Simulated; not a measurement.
Values are calculated unless marked as measured or tabulated.
The rutherfordium anion Rf- inside a hard spherical wall (all orbitals vanish at R), configuration held at [Rn] 5f14 6d3 7s2 and not refilled when levels cross. Code: a radial shooting solver on a logarithmic mesh with Libxc functionals. Model: scalar-relativistic Kohn-Sham, r2SCAN, spin-polarised, spherical densities, finite nucleus; open shells are filled with parallel spins first (spin-orbit coupling, left out, can overturn this in heavy ions); meta-GGA in the generalised Kohn-Sham scheme; Fermi nuclear charge, rms radius 5.95 fm (estimated from 0.836 A^(1/3) + 0.57 fm). Eigenvalues in eV for spin up, with the zero of energy where the potential of the charges vanishes at infinity; a dash marks a level that is unbound or too diffuse for the functional's potential to be trusted. A positive occupied level is held by the wall or, in an anion where self-interaction has pushed it up, behind a barrier. The pressure on the wall is -dE/dV.

R (bohr)  E (hartree)  kinetic (hartree)    e(6p)    e(5f)   e(7s)   e(6d)  e(7p, empty)  e(7d, empty)  pressure (GPa)
10        -38465.6260          48113.765  -28.191  -11.262  -1.048   3.104         3.269         7.173           0.156
8         -38465.5980          48113.880  -27.025  -10.057  -0.268   4.069         4.594        10.815           0.969
5         -38465.2238          48115.312  -21.027   -3.672   5.400   9.754        14.275        30.171            35.6
4         -38464.5095          48117.938  -15.917    2.074  13.519  15.948        27.618        51.718             183
3.5       -38463.5936          48121.463  -11.533    7.128  22.621  21.960        41.744        72.270             499
2.5       -38456.1209          48150.916   11.541   32.108  80.770  55.098        121.78        175.66            6580
2         -38438.9982          48214.928   50.835   67.576  182.54  110.14        248.02        325.09           35300
1.5       -38368.9775          48457.316   185.55   160.41  492.44  285.78        608.16        724.70          291000

Run times: 8 timed runs behind this took 0.22 to 0.28 s of wall time each (median 0.26 s), on one thread (processor not recorded).
